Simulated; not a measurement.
Predict a relaxed structure of W(CMe)(NH2)3 (C₂H₉N₃W), charge 0, singlet, at r2SCAN-D4/def2-SVP.


```xyz
15

W    -0.282   -0.636    0.237
C     0.392    0.885   -0.330
C     0.956    2.161   -0.807
H     1.781    2.506   -0.158
H     1.359    2.068   -1.831
H     0.193    2.959   -0.823
N    -1.746   -0.964   -1.041
H    -2.344   -1.789   -0.978
H    -2.039   -0.396   -1.830
N    -0.846   -0.199    2.075
H    -1.285   -0.891    2.685
H    -0.769    0.684    2.570
N     1.253   -1.866    0.096
H     1.182   -2.851    0.357
H     2.196   -1.670   -0.224
```
Point group C3v (tolerance 0.1 Å). The metal has 4 neighbours: C 1.76 Å, N 1.97 Å, N 1.97 Å, N 1.97 Å. This is one stationary point.

In the def2 sets W takes a core potential; there is no spin–orbit coupling. The restricted singlet is unstable towards broken spin symmetry in Hartree–Fock (as tested in another run); at r2SCAN-D4/def2-SVP this wasn't settled.

Cost: the r2SCAN-D4/def2-SVP relaxation behind this (15 atoms in its input) took 20 s (wall time) on 2 threads of AMD EPYC 7R13. The host was shared, so the time is rough. The program was a development build.
